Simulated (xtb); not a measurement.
Intended: Cl₂Co (SMILES [Cl][Co][Cl]), quartet, geometry from GFN2-xTB (such geometries of metal compounds can be far from the true shape), GFN2-xTB with ALPB(water) (xtb).

Input for xtb:
```
$ xtb mol.xyz --gfn 2 --chrg 0 --uhf 3 --alpb water --json

# file mol.xyz
3

Co    0.00000000    0.00000000    0.00000000
Cl    0.00000000    0.00000000   -0.58410112
Cl    0.00000000    0.00000000    1.94700374
```

The log (banner, timings and long lists left out):

```
   ID    Z sym.   atoms
    1   27 Co     1
    2   17 Cl     2, 3

           -------------------------------------------------
          |                Calculation Setup                |
           -------------------------------------------------

           -------------------------------------------------
          |                 G F N 2 - x T B                 |
           -------------------------------------------------

      * Solvation model:               ALPB
        Solvent                        water
        Parameter file                 internal GFN2-xTB/ALPB
        Dielectric constant                8.0200E+01
        Reference state                gsolv [1 M gas/solution]
        Free energy shift                  1.0808E-03 Eh       6.7819E-01 kcal/mol
        Temperature                        2.9815E+02 K
        Density                            1.0000E+00 kg/L
        Solvent mass                       1.8000E+01 g/mol
        Interaction kernel             P16
        Born radius scaling (c1)           1.4744E+00
        Born radii integrator          GBOBC
        Born offset                        0.0000E+00 a0       0.0000E+00 AA
        H-bond correction              true
        Ion screening                  false
        Surface tension                    1.0000E-05 Eh       1.5569E+01 dyn/cm
        Grid points                               230 per atom

          ...................................................
          :                      SETUP                      :
          :.................................................:
          :  # basis functions                  30          :
          :  # atomic orbitals                  27          :
          :  # shells                            9          :
          :  # electrons                        23          :
          :  max. iterations                   250          :
          :  Hamiltonian                  GFN2-xTB          :
          :  restarted?                      false          :
          :  GBSA solvation                   true          :
          :  PC potential                    false          :
          :  electronic temp.          300.0000000     K    :
          :  accuracy                    1.0000000          :
          :  -> integral cutoff          0.2500000E+02      :
          :  -> integral neglect         0.1000000E-07      :
          :  -> SCF convergence          0.1000000E-05 Eh   :
[...]
        21                          0.0689357               1.8758
        22                          0.3165324               8.6133
        23                          0.3165324               8.6133
        24                          0.5694749              15.4962
       ...                                ...                  ...
        27                          1.5938120              43.3698
      -------------------------------------------------------------
                  HL-Gap            0.2068083 Eh            5.6275 eV
             Fermi-level           -0.2919835 Eh           -7.9453 eV

     #   Z          covCN         q      C6AA      α(0)
     1  27 Co       1.607     0.239   130.974    24.604
     2  17 Cl       1.461    -0.189   105.131    15.687
     3  17 Cl       1.459    -0.050   100.758    15.357

 Mol. C6AA /au·bohr⁶  :        989.241227
 Mol. C8AA /au·bohr⁸  :      55741.080761
 Mol. α(0) /au        :         55.648119

Wiberg/Mayer (AO) data.
largest (>0.10) Wiberg bond orders for each atom

 ---------------------------------------------------------------------------
     #   Z sym  total        # sym  WBO       # sym  WBO       # sym  WBO
 ---------------------------------------------------------------------------
     1  27 Co   4.923 --     2 Cl   3.488     3 Cl   1.435
     2  17 Cl   3.678 --     1 Co   3.488     3 Cl   0.190
     3  17 Cl   1.625 --     1 Co   1.435     2 Cl   0.190
 ---------------------------------------------------------------------------

Topologies differ in total number of bonds
Writing topology from bond orders to xtbtopo.mol

molecular dipole:
                 x           y           z       tot (Debye)
 q only:        0.000       0.000       0.024
   full:       -0.000      -0.000      -3.465       8.807
molecular quadrupole (traceless):
                xx          xy          yy          xz          yz          zz
 q only:        0.455       0.000       0.455       0.000       0.000      -0.911
  q+dip:        2.799       0.000       2.799      -0.000      -0.000      -5.597
   full:        2.919      -0.000       2.919      -0.000      -0.000      -5.839

           -------------------------------------------------
          | TOTAL ENERGY               71.451705184073 Eh   |
          | GRADIENT NORM             369.822858194436 Eh/α |
          | HOMO-LUMO GAP               5.627540692148 eV   |
           -------------------------------------------------

normal termination of xtb
```

### Question
Find the mistake and give the fix.

### Answer
Atom 2 was placed far too close to atom 1. The run ends without an error, but with the wrong result: 71.45171 Eh against -12.73731 Eh for the correct input (84.19 Eh). Signs: gap 5.63 eV in place of 10.11 eV; gradient norm 369.823 Eh/bohr in place of 0.001 Eh/bohr. Mend: move it back to a bonding distance.
```diff
-Cl    0.00000000    0.00000000   -0.58410112
+Cl    -0.00000000    -0.00000000    -1.94700374
```
